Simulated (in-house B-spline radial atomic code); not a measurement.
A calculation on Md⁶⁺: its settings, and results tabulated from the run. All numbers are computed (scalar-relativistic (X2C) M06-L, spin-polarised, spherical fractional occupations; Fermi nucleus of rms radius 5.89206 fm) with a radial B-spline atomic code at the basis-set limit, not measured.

Command:
```bash
python run_scf.py task.json out
```
Settings (nuclear radius in fm, mass in u):
```
Z                101
configuration    [Rn] 5f9
hamiltonian      x2c
method           m06l
spin_polarised   True
nucleus          fermi
rms_radius       5.89206
atomic_mass      258.09843
speed_of_light   137.035999084
```

Output (hartree, bohr):
```
 radial grid: 68 intervals, B-splines of order 8, outer radius 28.6567 bohr

 iter        energy (Eh)    residual
    1      -35651.898039    4.76e-01
    2      -35651.953935    7.56e-03
    3      -35651.954624    5.53e-03
    4      -35651.954786    4.13e-03
    5      -35651.954855    3.14e-03
    6      -35651.954894    2.42e-03
    7      -35651.954906    1.89e-03
    8      -35651.954911    1.49e-03
    9      -35651.954913    1.18e-03
   10      -35651.954916    9.40e-04
   11      -35651.954917    7.52e-04
   12      -35651.954917    6.04e-04
   13      -35651.954918    4.86e-04
   14      -35651.954918    3.92e-04
   15      -35651.954918    3.16e-04
   16      -35651.954918    2.55e-04
   17      -35651.954918    2.15e-05
   18      -35651.954918    1.40e-05
   19      -35651.954918    6.37e-05
   20      -35651.954918    8.04e-06
   21      -35651.954918    1.18e-06
   22      -35651.954918    1.58e-06
   23      -35651.954918    3.90e-07

 total energy                    -35651.95492
 kinetic                           46283.9346
 electron-nucleus                 -94229.5272
 Hartree                           12870.0352
 exchange-correlation               -576.3975

 orbital      occ     eigenvalue          <r>       <r^2>       <1/r>       r_max
 1s up      1.000     -5352.5540    0.0108083 0.000172506     175.134    0.005651
 1s down    1.000     -5352.5541    0.0108083 0.000172506     175.134    0.005651
 2s up      1.000     -1042.3678    0.0483484  0.00284977     42.6771     0.04128
 2s down    1.000     -1042.3664    0.0483482  0.00284974     42.6773     0.04128
 2p up      3.000      -843.9702    0.0464997  0.00267499     28.2053     0.03557
 2p down    3.000      -843.9685    0.0464994  0.00267495     28.2055     0.03557
 3s up      1.000      -274.1161     0.127183   0.0186965     14.7588      0.1186
 3s down    1.000      -274.0714     0.127173   0.0186938     14.7607      0.1185
 3p up      3.000      -219.7460     0.133024    0.020676     10.9989      0.1228
 3p down    3.000      -219.6984     0.133013   0.0206728     11.0001      0.1228
 3d up      5.000      -175.1497     0.123057   0.0177007     9.73199      0.1016
 3d down    5.000      -175.1117     0.123042   0.0176966     9.73309      0.1016
 4s up      1.000       -76.2950     0.274259   0.0850798     6.15383      0.2633
 4s down    1.000       -76.2675     0.274314   0.0851069     6.15105      0.2633
 4p up      3.000       -58.4181     0.297706    0.100831      4.8845      0.2841
 4p down    3.000       -58.3975     0.297722    0.100828     4.88317      0.2841
 4d up      5.000       -41.5371     0.309823    0.110453     4.29763      0.2883
 4d down    5.000       -41.5129     0.309781    0.110398     4.29712      0.2883
 5s up      1.000       -20.2022     0.559408    0.349619     2.71206      0.5366
 5s down    1.000       -20.0613     0.557705    0.347528     2.72418       0.536
 5p up      3.000       -14.4760     0.628557    0.442828     2.20959      0.5972
 5p down    3.000       -14.2994     0.626522    0.440162     2.21969      0.5959
 4f up      7.000       -25.2552     0.299653    0.104199     3.93155      0.2464
 4f down    7.000       -25.2131     0.299591    0.104114     3.93134      0.2466
 5d up      5.000        -8.6763     0.721621    0.589504     1.84915       0.666
 5d down    5.000        -8.4781     0.720384    0.588234     1.85542      0.6631
 6s up      1.000        -5.2727      1.17115     1.52608      1.1838       1.097
 6s down    1.000        -5.1407      1.18416     1.55966     1.16402       1.103
 6p up      3.000        -3.7371      1.39467     2.16289    0.936815       1.286
 6p down    3.000        -3.6548      1.41338      2.2205     0.91981       1.296
 5f up      7.000        -3.3972      0.93468     1.02141     1.38915      0.7799
 5f down    2.000        -3.2146     0.948111     1.05674     1.37597      0.7779
```

Cost of the run: 7.6 s on 1 thread of Intel(R) Xeon(R) Platinum 8259CL CPU @ 2.50GHz (shared host).

One-electron X2C: radii and densities carry no picture-change correction, so inner-shell <1/r> comes out high (for 1s by about 2 % at Z = 33, 5 % at 54, 10 % at 75, 30 % at 118) and <r> low.
